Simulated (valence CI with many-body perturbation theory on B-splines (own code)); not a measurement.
## Questions on Es60+

Level of theory: valence CI with perturbative core correlation (CI+MBPT): three valence electrons over a frozen Dirac-Fock core [Kr], radial functions for each j: 9 s, 9 p, 10 d, 8 f, 5 g, 3 h, 1 i, with the one-electron correlation potential Σ1, the two-electron term Σ2, the three-electron term Σ3, Breit, model QED; selected CI, second order for the rest (own B-spline code, finite nucleus).

The last digits are not significant, and no measured levels were compared; by estimate large intervals hold to a few tenths of a per cent, small ones and those within an open d or f shell to about a per cent. The list stops below the first excitations out of the core. Only levels of the ground parity were solved; by the run's estimate the other parity begins above the list, which can be wrong where configurations are misplaced.

Levels are named by their leading jj configuration (3d3/2^4 stands for four electrons in 3d with j = 3/2), which in mixed levels can hold well under half, so a name can repeat and another be missing.

Rates and lifetimes use the calculated energies. Strong lines usually hold to 10 to 20 %, long lifetimes can be off by a factor of two.

**Question.** What is the ground level?

**Answer.** (4d3/2^3) J=3/2, composition 43 % 4d³ ²D + 39 % 4d³ ⁴F + 13 % 4d³ ²P, g = 0.757.

**Question.** What is the ionisation energy?

**Answer.** 3949.8 eV; NIST lists 3947 ± 10 eV (theoretical).

**Question.** How well does LS coupling describe the low levels?

**Answer.** Among the lowest 16 levels the leading LS term, summed over configurations, holds 58 % on average. For single configurations the figures are 58 % in LS and 100 % in jj coupling. Terms mix most in the J = 3/2 level at 676650 cm⁻¹, where the leading one holds 38 %.

Time and hardware: the run behind this took 59 s on one thread of Arm Neoverse V1. The host was shared with other jobs, which can slow a run.
